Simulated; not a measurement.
The plutonium ion Pu+, configuration [Rn] 5f6 7s1 (the NIST ground configuration).

Calculated with a radial shooting solver on a logarithmic mesh with Libxc functionals: Dirac Kohn-Sham, PBE, spin-unpolarised, spherical densities, point nucleus; open shells fill j = l - 1/2 first.

Energy parts (hartree):
part                       energy
total                 -29691.9109
kinetic                36900.5414
electron-nucleus      -77118.9265
Hartree                11024.8778
exchange-correlation    -498.4036

Orbitals (lengths in bohr, moments of r in powers of bohr; r(max) is where P^2 peaks; r(90%) holds 90 % of the orbital's charge):
| orbital | occ. | eigenvalue (hartree) | r(max) | r(90%) | <r^2> |
|---|---|---|---|---|---|
| 1s1/2 | 2 | -4487.395 | 0.007793 | 0.0245 | 0.0002456 |
| 2s1/2 | 2 | -844.9900 | 0.04692 | 0.0866 | 0.003608 |
| 2p1/2 | 2 | -815.0678 | 0.03330 | 0.0749 | 0.002476 |
| 2p3/2 | 4 | -658.3285 | 0.04251 | 0.0889 | 0.003640 |
| 3s1/2 | 2 | -214.8532 | 0.1326 | 0.210 | 0.02336 |
| 3p1/2 | 2 | -201.3095 | 0.1226 | 0.202 | 0.02096 |
| 3p3/2 | 4 | -164.9857 | 0.1409 | 0.229 | 0.02706 |
| 3d3/2 | 4 | -143.8384 | 0.1082 | 0.204 | 0.02024 |
| 3d5/2 | 6 | -136.5646 | 0.1130 | 0.211 | 0.02186 |
| 4s1/2 | 2 | -55.52471 | 0.2949 | 0.442 | 0.1079 |
| 4p1/2 | 2 | -49.39411 | 0.2907 | 0.445 | 0.1074 |
| 4p3/2 | 4 | -39.82126 | 0.3258 | 0.497 | 0.1344 |
| 4d3/2 | 4 | -30.15056 | 0.3132 | 0.503 | 0.1331 |
| 4d5/2 | 6 | -28.40373 | 0.3232 | 0.518 | 0.1415 |
| 4f5/2 | 6 | -15.68138 | 0.2735 | 0.523 | 0.1335 |
| 4f7/2 | 8 | -15.21771 | 0.2779 | 0.530 | 0.1376 |
| 5s1/2 | 2 | -12.53302 | 0.6094 | 0.903 | 0.4579 |
| 5p1/2 | 2 | -10.11907 | 0.6259 | 0.945 | 0.4957 |
| 5p3/2 | 4 | -7.79787 | 0.6982 | 1.06 | 0.6213 |
| 5d3/2 | 4 | -4.28261 | 0.7506 | 1.21 | 0.7808 |
| 5d5/2 | 6 | -3.93831 | 0.7741 | 1.25 | 0.8351 |
| 6s1/2 | 2 | -2.00780 | 1.297 | 2.02 | 2.261 |
| 6p1/2 | 2 | -1.31696 | 1.418 | 2.31 | 2.870 |
| 6p3/2 | 4 | -0.95632 | 1.623 | 2.69 | 3.878 |
| 7s1/2 | 1 | -0.32686 | 3.318 | 5.48 | 16.07 |
| 5f5/2 | 6 | -0.30128 | 0.9861 | 2.32 | 2.510 |
| 5f7/2 | 0 | -0.26444 | 1.007 | 2.45 | 2.768 |

The highest occupied level is 5f5/2 at -8.198 eV. For comparison, the ionisation energy in NIST's Atomic Spectra Database is 11.5 eV (semi-empirical). In exact Kohn-Sham theory the highest level is minus the ionisation energy, but local and semilocal functionals leave it too shallow, through self-interaction and a potential that decays too fast; potentials with the right tail come closer.

Beside tabulated values, note that spin-unpolarised runs miss the spin-polarisation part of the exchange energy of open shells.

Timing: the calculation behind this took 0.24 s on one thread (processor not recorded).
